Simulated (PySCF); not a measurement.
C₈H₆F₂O.
SMILES with atom numbers: `[CH:1]#[C:2][C:3]1=[C:4]([F:5])[C:6](=[O:7])[CH2:8][CH2:9][C@H:10]1[F:11]` (hydrogens: H12 on C1; H13, H14 on C8; H15, H16 on C9; H17 on C10)

A GFN2-xTB structure was refined with PBE0-D3(BJ)/def2-SVP geometry optimisation, gas phase (PySCF). Its GFN2-xTB values:

```tsv
coordinate	GFN2-xTB
C1≡C2	1.202 Å
C1–H12	1.049 Å
C2–C3	1.407 Å
C3=C4	1.348 Å
C3–C10	1.511 Å
C4–F5	1.342 Å
C4–C6	1.479 Å
C6–C8	1.512 Å
C8–C9	1.525 Å
C8–H13	1.091 Å
C8–H14	1.095 Å
C9–C10	1.523 Å
C9–H15	1.091 Å
C9–H16	1.091 Å
C10–F11	1.387 Å
C10–H17	1.098 Å
C1–C2–C3	179.0°
C2–C3–C10	117.6°
C3–C4–F5	119.8°
C3–C4–C6	125.1°
C3–C10–C9	111.1°
C4–C6–O7	122.3°
C4–C6–C8	114.3°
C8–C9–C10	109.9°
C2–C3–C10–C9	155°
C6–C8–C9–C10	-57°
C8–C9–C10–F11	-66°
```

How do these coordinates change at the PBE0-D3(BJ)/def2-SVP level?

```tsv
coordinate	PBE0-D3(BJ)/def2-SVP (Å or °)	change
C4–F5	1.316	-0.026
C1–H12	1.075	+0.026
C1≡C2	1.214	+0.012
C9–H16	1.102	+0.011
C2–C3	1.418	+0.011
C4–C6	1.489	+0.010
C9–C10	1.513	-0.010
C8–H14	1.104	+0.009
C9–H15	1.100	+0.009
C8–H13	1.099	+0.008
C3=C4	1.353	+0.005
C8–C9	1.521	-0.004
C10–F11	1.383	-0.004
C6–C8	1.508	-0.004
C10–H17	1.102	+0.004
C3–C10	1.514	+0.003
C4–C6–O7	120.4	-1.9
C3–C10–C9	112.4	+1.3
C1–C2–C3	177.8	-1.2
C3–C4–F5	121.1	+1.3
C4–C6–C8	115.5	+1.2
C8–C9–C10	111.1	+1.2
C3–C4–C6	124.1	-1.0
C2–C3–C10	118.5	+0.9
C2–C3–C10–C9	158	+3
C8–C9–C10–F11	-69	-3
C6–C8–C9–C10	-55	+2
```

The energy falls by 0.064 eV over 9 energy and gradient evaluations, the largest force component goes from 0.0200 to 3.9e-04 Eh/bohr, and the atoms move by 0.047 Å rms after alignment. Among the bonds, C4–F5 and C1–H12 change most and about equally (-0.026 to +0.026 Å). Bonds longer at the end by more than 0.005 Å: 9 of 17; shorter: 2. Rotational constants go from 1455, 1094, 685.1 to 1461, 1087, 680.2 MHz.

The run used 184 basis functions and 69 SCF cycles in all. Rough CPU time on one thread of a shared machine: about 6 min.

Not checked by PBE0-D3(BJ)/def2-SVP frequencies. One conformer, not necessarily the lowest.

The PBE0-D3(BJ)/def2-SVP geometry optimisation behind this (17 atoms in its input) took 5.7 min (wall time) on one thread (processor not recorded).
